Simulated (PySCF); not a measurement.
Bond energies at HF/def2-TZVPP beside a composite method

PySCF, lowest determinants of a PBE0 search. The composite is CCSD(T) extrapolated to the basis-set limit from two correlation-consistent sets, with core-valence (CV) and scalar-relativistic (SR) terms as its label shows; it has no spin–orbit coupling and nothing beyond (T).

```json
{"species": "Si2", "state (unpaired electrons)": "triplet (π ↑↑)", "De HF (eV)": "1.81", "De composite (eV)": "3.30", "composite": "CCSD(T)/CBS(TQ)+CV+SR", "dissociates to": "Si + Si"}
{"species": "At2", "state (unpaired electrons)": "singlet (closed shell)", "De HF (eV)": "0.47", "De composite (eV)": "1.81", "composite": "CCSD(T)/CBS(TQ)", "dissociates to": "At + At"}
{"species": "Se2", "state (unpaired electrons)": "triplet (π ↑↑)", "De HF (eV)": "1.41", "De composite (eV)": "3.55", "composite": "CCSD(T)/CBS(TQ)", "dissociates to": "Se + Se"}
{"species": "GeBr", "state (unpaired electrons)": "doublet (π ↑)", "De HF (eV)": "2.36", "De composite (eV)": "3.53", "composite": "CCSD(T)/CBS(DT)", "dissociates to": "Ge + Br"}
{"species": "CsH", "state (unpaired electrons)": "singlet (closed shell)", "De HF (eV)": "0.84", "De composite (eV)": "1.85", "composite": "CCSD(T)/CBS(TQ)", "dissociates to": "Cs + H"}
{"species": "IF", "state (unpaired electrons)": "singlet (closed shell)", "De HF (eV)": "0.80", "De composite (eV)": "2.98", "composite": "CCSD(T)/CBS(TQ)+CV", "dissociates to": "I + F"}
{"species": "SnCl", "state (unpaired electrons)": "doublet (π ↑)", "De HF (eV)": "2.64", "De composite (eV)": "3.88", "composite": "CCSD(T)/CBS(DT)", "dissociates to": "Sn + Cl"}
{"species": "BeSi", "state (unpaired electrons)": "triplet (π ↑↑)", "De HF (eV)": "0.47", "De composite (eV)": "1.38", "composite": "CCSD(T)/CBS(TQ)+CV+SR", "dissociates to": "Be + Si"}
```

**Question.** Does HF bind more or less than the composite, by how much on average, and where is the difference largest?

**Answer.** HF/def2-TZVPP binds less on average, method and basis taken together: the mean signed difference is -1.43 eV and the mean absolute one 1.43 eV; it is largest for IF (-2.18 eV).

The molecules are drawn from runs that passed checks on state, spin purity and fit, so the hardest cases are missing and the errors look smaller than over all diatomics.

Correlated steps freeze the inner cores (6 to 23 orbitals); shallow outer-core shells are correlated. UHF and ROHF references stand side by side, which adds small steps between rows. Spin–orbit coupling is left out, which matters for elements this heavy, above all for dissociation energies. Where the molecule has an RHF reference, its open-shell atoms are computed with UHF. The CCSD T1 diagnostic is raised in BeSi, a sign that a single reference may not be enough there. UHF is strongly spin-contaminated for BeSi, so the ROHF reference used there is far from stable. States were picked by a PBE0 search and need not be the measured ground states.
